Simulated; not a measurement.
Results of a calculation; reference values are marked as such.
Question: All-electron atom: Am II in [Rn] 5f7 7p1 (not the ground configuration). Level of theory: Dirac Kohn-Sham, PBEsol, spin-unpolarised, spherical densities, finite nucleus; open shells fill j = l - 1/2 first; Fermi nuclear charge, rms radius 5.9048 fm (a radial shooting solver on a logarithmic mesh with Libxc functionals).

Spin-orbit splittings of the eigenvalues, e(l+1/2) - e(l-1/2), with zeta = 2 splitting/(2l+1) and mean radii in bohr:

| shell | occ. | splitting (eV) | zeta (eV) | <r> j=l-1/2 | <r> j=l+1/2 |
|---|---|---|---|---|---|
| 2p | 6 | 4492 | 2995 | 0.04334 | 0.05398 |
| 3p | 6 | 1044 | 695.7 | 0.1314 | 0.1505 |
| 3d | 10 | 208.0 | 83.19 | 0.1295 | 0.1351 |
| 4p | 6 | 276.6 | 184.4 | 0.3015 | 0.3389 |
| 4d | 10 | 50.35 | 20.14 | 0.3342 | 0.3452 |
| 4f | 14 | ? | ? | 0.3314 | 0.3367 |
| 5p | 6 | 68.11 | 45.40 | 0.6495 | 0.7295 |
| 5d | 10 | 10.13 | 4.050 | 0.8098 | 0.8380 |
| 5f | 7 | 1.151 | 0.3289 | 1.326 | 1.379 |
| 6p | 6 | 10.60 | 7.067 | 1.557 | 1.815 |
| 6d | 0 | 0.5865 | 0.2346 | 2.909 | 3.084 |
| 7p | 1 | 0.9619 | 0.6413 | 4.579 | 5.193 |

Estimate the 4f splitting.

Answer: 13.48 eV (zeta = 3.852 eV).

Time and hardware: the calculation behind this took 0.31 s of wall time on one thread (processor not recorded).
